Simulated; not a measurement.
Relaxation of FH5OSi2 (intended: SMILES O[SiH2][SiH2]F; force-field geometry of the drawing; pre-relaxed with PBE0-D3(BJ)/def2-TZVP). Method: frozen-core MP2/def2-TZVP, restricted.

Input:
```yaml
crystal:
  periodic: [false, false, false]
  atoms:
    - { symbol: O, position_ang: [-1.967425, 0.672585, 0.228442] }
    - { symbol: Si, position_ang: [-0.885094, -0.537185, -0.075109] }
    - { symbol: Si, position_ang: [1.357366, 0.144281, 0.110878] }
    - { symbol: F, position_ang: [1.711338, 0.587327, 1.61474] }
    - { symbol: H, position_ang: [-1.895659, 1.479343, -0.282881] }
    - { symbol: H, position_ang: [-1.037361, -1.082054, -1.457839] }
    - { symbol: H, position_ang: [-1.19735, -1.610447, 0.899135] }
    - { symbol: H, position_ang: [2.274467, -0.964905, -0.266498] }
    - { symbol: H, position_ang: [1.639618, 1.311055, -0.770867] }
basis:
  gaussian: { orbitals: def2-TZVP }
correlation:
  method: mp2
scf:
  omitted_lower_state_checks: [cluster_reference, increment]
magnetization:
  spin_polarized: false
relax:
  f_tol: 0.004
  max_steps: 150
  escape_saddle: false
```

Output:

```
[...]
reference -20552.25529354 eV, -755.2814512185 hartree; 13, 13 occupied and 141, 141 virtual orbitals, 1206 factors
densities: 0.61 GiB planned
second order -19.54763419 eV of doubles, -0.00000000 eV of singles
the calculation of the forces begins
mean field evaluation 16: about -20551.8009 eV, gradient 2.4e0 eV
relax step   1: F+E_penalty+E_count = -20571.80292773 eV  Δ(F+E_penalty+E_count) = +0.000e0 eV  max|allowed force component| = 3.006e-1 eV/Å  Δτ_max = 0.0000 Å  (58 SCF iters, accepted)
these checks for a lower state are left out or cut short: starts, cluster_reference, orbital_swaps, neighbouring_geometries, increment
integrals: 0.19 GiB planned
1206 factors; integrals over basis functions are off by at most 3.2e-4 eV
mean field: 0.60 GiB planned
mean field -20552.25405206 eV, -755.2814055952 hartree, gradient 1.8e-6 eV, S^2 0.000000; 0 other end points of the search recorded, 0 dependent functions left out
12 core orbitals not correlated
reference -20552.25405206 eV, -755.2814055952 hartree; 13, 13 occupied and 141, 141 virtual orbitals, 1206 factors
densities: 0.61 GiB planned
second order -19.55235637 eV of doubles, -0.00000000 eV of singles
the calculation of the forces begins
relax step   2: F+E_penalty+E_count = -20571.80640843 eV  Δ(F+E_penalty+E_count) = -3.481e-3 eV  max|allowed force component| = 1.403e-1 eV/Å  Δτ_max = 0.0112 Å  (58 SCF iters, accepted)
these checks for a lower state are left out or cut short: starts, cluster_reference, orbital_swaps, neighbouring_geometries, increment
integrals: 0.19 GiB planned
1206 factors; integrals over basis functions are off by at most 3.2e-4 eV
mean field: 0.60 GiB planned
mean field evaluation 32: about -20551.8110 eV, gradient 1.4e-2 eV
mean field -20552.25122789 eV, -755.2813018088 hartree, gradient 1.8e-6 eV, S^2 0.000000; 0 other end points of the search recorded, 0 dependent functions left out
12 core orbitals not correlated
reference -20552.25122789 eV, -755.2813018088 hartree; 13, 13 occupied and 141, 141 virtual orbitals, 1206 factors
densities: 0.61 GiB planned
second order -19.55555502 eV of doubles, -0.00000000 eV of singles
the calculation of the forces begins
relax step   3: F+E_penalty+E_count = -20571.80678291 eV  Δ(F+E_penalty+E_count) = -3.745e-4 eV  max|allowed force component| = 4.628e-2 eV/Å  Δτ_max = 0.0086 Å  (58 SCF iters, accepted)
these checks for a lower state are left out or cut short: starts, cluster_reference, orbital_swaps, neighbouring_geometries, increment
integrals: 0.19 GiB planned
1206 factors; integrals over basis functions are off by at most 3.2e-4 eV
mean field: 0.60 GiB planned
mean field -20552.24915959 eV, -755.2812257999 hartree, gradient 1.8e-6 eV, S^2 0.000000; 0 other end points of the search recorded, 0 dependent functions left out
12 core orbitals not correlated
reference -20552.24915959 eV, -755.2812257999 hartree; 13, 13 occupied and 141, 141 virtual orbitals, 1206 factors
densities: 0.61 GiB planned
second order -19.55779156 eV of doubles, -0.00000000 eV of singles
the calculation of the forces begins
relax step   4: F+E_penalty+E_count = -20571.80695115 eV  Δ(F+E_penalty+E_count) = -1.682e-4 eV  max|allowed force component| = 5.311e-2 eV/Å  Δτ_max = 0.0079 Å  (59 SCF iters, accepted)
these checks for a lower state are left out or cut short: starts, cluster_reference, orbital_swaps, neighbouring_geometries, increment
integrals: 0.19 GiB planned
1206 factors; integrals over basis functions are off by at most 3.2e-4 eV
mean field: 0.60 GiB planned
mean field evaluation 64: about -20552.2485 eV, gradient 1.6e-6 eV
mean field -20552.24851435 eV, -755.2812020881 hartree, gradient 1.8e-6 eV, S^2 0.000000; 0 other end points of the search recorded, 0 dependent functions left out
12 core orbitals not correlated
reference -20552.24851435 eV, -755.2812020881 hartree; 13, 13 occupied and 141, 141 virtual orbitals, 1206 factors
densities: 0.61 GiB planned
second order -19.55856823 eV of doubles, -0.00000000 eV of singles
the calculation of the forces begins
relax step   5: F+E_penalty+E_count = -20571.80708259 eV  Δ(F+E_penalty+E_count) = -1.314e-4 eV  max|allowed force component| = 1.191e-2 eV/Å  Δτ_max = 0.0060 Å  (58 SCF iters, accepted)
these checks for a lower state are left out or cut short: starts, cluster_reference, orbital_swaps, neighbouring_geometries, increment
integrals: 0.19 GiB planned
1206 factors; integrals over basis functions are off by at most 3.2e-4 eV
mean field: 0.60 GiB planned
mean field -20552.24880481 eV, -755.2812127620 hartree, gradient 1.8e-6 eV, S^2 0.000000; 0 other end points of the search recorded, 0 dependent functions left out
12 core orbitals not correlated
reference -20552.24880481 eV, -755.2812127620 hartree; 13, 13 occupied and 141, 141 virtual orbitals, 1206 factors
densities: 0.61 GiB planned
second order -19.55829397 eV of doubles, -0.00000000 eV of singles
the calculation of the forces begins
relax step   6: F+E_penalty+E_count = -20571.80709878 eV  Δ(F+E_penalty+E_count) = -1.619e-5 eV  max|allowed force component| = 4.301e-3 eV/Å  Δτ_max = 0.0027 Å  (58 SCF iters, accepted)
these checks for a lower state are left out or cut short: starts, cluster_reference, orbital_swaps, neighbouring_geometries, increment
integrals: 0.19 GiB planned
1206 factors; integrals over basis functions are off by at most 3.2e-4 eV
mean field: 0.60 GiB planned
mean field -20552.24913697 eV, -755.2812249688 hartree, gradient 1.8e-6 eV, S^2 0.000000; 0 other end points of the search recorded, 0 dependent functions left out
12 core orbitals not correlated
reference -20552.24913697 eV, -755.2812249688 hartree; 13, 13 occupied and 141, 141 virtual orbitals, 1206 factors
densities: 0.61 GiB planned
second order -19.55797433 eV of doubles, -0.00000000 eV of singles
the calculation of the forces begins
relax step   7: F+E_penalty+E_count = -20571.80711130 eV  Δ(F+E_penalty+E_count) = -1.252e-5 eV  max|allowed force component| = 3.008e-3 eV/Å  Δτ_max = 0.0068 Å  (58 SCF iters, accepted)
these checks for a lower state are left out or cut short: cluster_reference, increment
integrals: 0.19 GiB planned
1206 factors; integrals over basis functions are off by at most 3.2e-4 eV
mean field: 0.60 GiB planned
mean field evaluation 96: about -20551.7975 eV, gradient 2.4e0 eV
mean field -20552.24913697 eV, -755.2812249688 hartree, gradient 1.8e-6 eV, S^2 0.000000; 1 other end points of the search recorded, 0 dependent functions left out
12 core orbitals not correlated
reference -20552.24913697 eV, -755.2812249688 hartree; 13, 13 occupied and 141, 141 virtual orbitals, 1206 factors
densities: 0.61 GiB planned
second order -19.55797433 eV of doubles, -0.00000000 eV of singles
the calculation of the forces begins
Total energy: -20571.80711130 eV, -755.9999672686 hartree
Atom 0 at    -1.965782     0.677077     0.242883 Å, force     0.000040     0.000230    -0.000191 eV/Å
Atom 1 at    -0.883956    -0.538302    -0.077442 Å, force     0.003008     0.000311    -0.000860 eV/Å
Atom 2 at     1.365976     0.142143     0.108864 Å, force    -0.001546     0.001134    -0.001933 eV/Å
Atom 3 at     1.712787     0.586523     1.617603 Å, force     0.001093    -0.000116     0.000633 eV/Å
Atom 4 at    -1.914901     1.471161    -0.298316 Å, force    -0.000085    -0.000296    -0.000161 eV/Å
Atom 5 at    -1.049156    -1.072104    -1.454098 Å, force    -0.000933     0.000109     0.001386 eV/Å
Atom 6 at    -1.191854    -1.607221     0.891307 Å, force    -0.001574    -0.000985    -0.000266 eV/Å
Atom 7 at     2.279742    -0.960865    -0.262019 Å, force     0.000370    -0.000348     0.000798 eV/Å
Atom 8 at     1.647044     1.301588    -0.768780 Å, force    -0.000375    -0.000040     0.000593 eV/Å
Dipole moment:    -0.019369     0.083161    -0.425145 e Å
Checks for a lower state left out: cluster_reference, increment
```

Vibrations at the relaxed geometry, end of the output:

```
Atom 1 at    -0.883956    -0.538302    -0.077442 Å, force     0.003010     0.000309    -0.000859 eV/Å
Atom 2 at     1.365976     0.142143     0.108864 Å, force    -0.001547     0.001133    -0.001934 eV/Å
Atom 3 at     1.712787     0.586523     1.617603 Å, force     0.001094    -0.000115     0.000635 eV/Å
Atom 4 at    -1.914901     1.471161    -0.298316 Å, force    -0.000085    -0.000298    -0.000159 eV/Å
Atom 5 at    -1.049155    -1.072104    -1.454098 Å, force    -0.000933     0.000109     0.001386 eV/Å
Atom 6 at    -1.191854    -1.607221     0.891307 Å, force    -0.001573    -0.000985    -0.000267 eV/Å
Atom 7 at     2.279742    -0.960865    -0.262019 Å, force     0.000370    -0.000348     0.000798 eV/Å
Atom 8 at     1.647044     1.301588    -0.768780 Å, force    -0.000374    -0.000040     0.000593 eV/Å
Dipole moment:    -0.019369     0.083161    -0.425145 e Å
Vibrations: 59.31 123.74 178.75 227.34 406.78 447.25 560.61 730.23 757.05 828.71 859.71 877.23 909.90 931.83 959.60 991.53 2246.30 2275.86 2285.54 2309.90 3880.02 cm⁻¹, zero-point energy 1.416345 eV
Checks for a lower state left out: cluster_reference, increment
```

Outcome: the intended bonds are there; minimum. Another start of this set ends 0.019 eV lower at this level (same bonds; that end against this one: another conformation, H–O–Si–Si torsions 176° against 58°; C1). Bonds are judged by distance (1.2 times the sum of covalent radii, 1.32 for bridging hydrogen, 1.5 where pieces are held stiffly; atoms across a flat four-ring of two O, N, S or halogen bridges, and doubly bridged s-block atoms, are not joined).
